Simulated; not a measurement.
Values are calculated unless marked as measured or tabulated.
Ho3+, configuration [Xe] 4f10 (the NIST ground configuration).

Level of theory: Dirac Kohn-Sham, LDA (Slater exchange, Perdew-Zunger correlation), spin-unpolarised, spherical densities, finite nucleus; open shells fill j = l - 1/2 first; Fermi nuclear charge, rms radius 5.2022 fm (a radial shooting solver on a logarithmic mesh with Libxc functionals).

Energy parts (eV):
part                      energy
total                 -343342.29
kinetic                377619.22
electron-nucleus      -846145.88
Hartree                132329.60
exchange-correlation    -7145.23

Orbitals (lengths in bohr, moments of r in powers of bohr; <r^-3> diverges for s and p1/2):
orbital  occ.  eigenvalue (eV)  <r^-3>
1s1/2       2        -55405.50       -
2s1/2       2        -9291.244       -
2p1/2       2        -8849.145       -
2p3/2       4        -7993.269   11580
3s1/2       2        -2100.576       -
3p1/2       2        -1906.431       -
3p3/2       4        -1727.759    2505
3d3/2       4        -1393.184   425.5
3d5/2       6        -1354.112   373.6
4s1/2       2        -440.8980       -
4p1/2       2        -363.7603       -
4p3/2       4        -323.3852   566.3
4d3/2       4        -195.9885   82.30
4d5/2       6        -188.6414   71.03
5s1/2       2         -80.2352       -
5p1/2       2         -58.6542       -
5p3/2       4         -53.0824   77.15
4f5/2       6         -35.8549   10.70
4f7/2       4         -34.8049   10.26
5d3/2       0         -25.4215   5.885
5d5/2       0         -24.9069   5.044
6s1/2       0         -23.3571       -

The highest occupied level is 4f7/2 at -34.805 eV. The density falls to 0.001 e/bohr^3 at r = 3.16 bohr. For comparison, the ionisation energy in NIST's Atomic Spectra Database is 42.5 eV (semi-empirical). In exact Kohn-Sham theory the highest level is minus the ionisation energy, but local and semilocal functionals leave it too shallow, through self-interaction and a potential that decays too fast; potentials with the right tail come closer. Summed over all electrons, <r^2> = 33.72 bohr^2, which gives a Langevin (diamagnetic) susceptibility term of -26.7 x 10^-6 cm^3/mol.

Beside tabulated values, note that spin-unpolarised runs miss the spin-polarisation part of the exchange energy of open shells.

Cost: the run behind this needed 0.12 s of wall time on one thread (processor not recorded).
